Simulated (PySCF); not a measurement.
## Peak assignment

Bonds: In1-C2, In1-C6, In1-S10, In1-S16, S10-C11, C11-C12, C11-C13, C13-C14, C14-C15, C14-S16. C2 carries H3, H4, H5; C6 carries H7, H8, H9; C12 carries H17, H18, H19; C13 carries H20; C15 carries H21, H22, H23.

Theoretical values (PySCF 2.14.0 with density-fitted response routines): σ from GIAO-KT2/pcSseg-1 (def2-TZVP on In), coordinates at the PBE0-D3(BJ)/def2-SVP level. Rapidly exchanging positions averaged, scalar relativity only through the core potential, isolated molecule, a single conformation.

Shifts are taken against calculated references (same method and geometry level): ¹³C and ¹H vs TMS.

(1) Assign these signals to the numbered atoms. ¹³C{¹H} NMR (computed): δ 187.6 (C), 128.0 (CH), 41.3 (CH3), -6.7 (CH3).

(2) Assign these signals to the numbered atoms. ¹H NMR (600 MHz, computed): δ 7.08 (s, 1H), 2.54 (s, 6H), 0.06 (s, 6H).

Answers

(1) 
| δ (ppm) | atoms | environment | reason |
| --- | --- | --- | --- |
| 187.6 | C11/C14 | carbon bonded to 2 C, S | – |
| 128.0 | C13 | carbon bonded to 2 C, H | – |
| 41.3 | C12/C15 | carbon bonded to C, 3 H | – |
| -6.7 | C2/C6 | carbon bonded to In, 3 H | – |

(2) 
| δ (ppm) | atoms | environment | reason |
| --- | --- | --- | --- |
| 7.08 | H20 | hydrogen on a carbon bonded to 2 C | – |
| 2.54 | H17/H18/H19/H21/H22/H23 | hydrogen on a carbon bonded to C | – |
| 0.06 | H3/H4/H5/H7/H8/H9 | hydrogen on a carbon bonded to In | – |

In is described by an effective core potential, so it has no shielding of its own here; spin–orbit effects on the atoms bonded to it, which can be large, are absent, and the values of these neighbours are rough. Shifts are as computed, not scaled to solution data. Of 1309 compounds with measured shifts, 239 miss one by over three times the rms of a fit or turn the order of signals round; such compounds aren't used in these exercises. The averaged S atoms aren't alike in the static structure (σ from 305 to 332 ppm); the average presumes fast exchange among these sites. No couplings were computed; multiplicities are counted from neighbouring protons, with m where these are inequivalent, close in shift, in a saturated or five-membered ring or joined by F or P, and br s for small geminal =CH2 splittings.

Cost: the KT2/pcSseg-1 In:def2-TZVP NMR shielding run behind this (23 atoms in its input) took 2.1 min on one thread of Arm Neoverse V1, with a peak memory of 1.4 GiB. The host was shared, so the time is rough.
